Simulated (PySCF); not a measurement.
Parent: `[BH2:1][N:2]([CH3:3])[CH3:4]`, C2H8BN.

Computed with PBE0-D3(BJ)/def2-SVP geometry optimisation, gas phase in PySCF. One conformer each, not checked by frequencies here.

| coordinate of the parent | value |
| --- | --- |
| B1–N2 | 1.391 Å |
| N2–C3 | 1.445 Å |
| N2–C4 | 1.444 Å |
| B1–N2–C3 | 123.2° |
| B1–N2–C4 | 123.2° |
| C3–N2–C4 | 113.6° |

**Question.** How does the shared frame change in `[CH3:1][N:2]([CH3:3])[BH:4][C:5]([CH3:6])([CH3:7])[CH3:8]`, C6H16BN? Atoms pair as B1 = B4, N2 = N2, C3 = C1, C4 = C3 (parent first).

**Answer.** 
```tsv
parent	relative	value in the relative	change
B1–N2	B4–N2	1.401 Å	+0.010
N2–C3	N2–C1	1.446 Å	+0.001
N2–C4	N2–C3	1.444 Å	0.000
B1–N2–C3	B4–N2–C1	121.3°	-1.9
B1–N2–C4	B4–N2–C3	126.7°	+3.5
C3–N2–C4	C1–N2–C3	112.0°	-1.6
```

Of the parent's bonds, B1–N2 changes most (+0.010 Å). Bonds of the relative outside the shared frame: B4–C5 1.605, C5–C6 1.536, C5–C7 1.536, C5–C8 1.535 Å.

Of two timed runs behind this (PBE0-D3(BJ)/def2-SVP geometry optimisation; inputs of 12 to 24 atoms), the shorter took 18 s of wall time and the longer 2.6 min, on one thread of Arm Neoverse V1 or Intel Xeon at 2.7 GHz. The hosts were shared, so the times are rough.
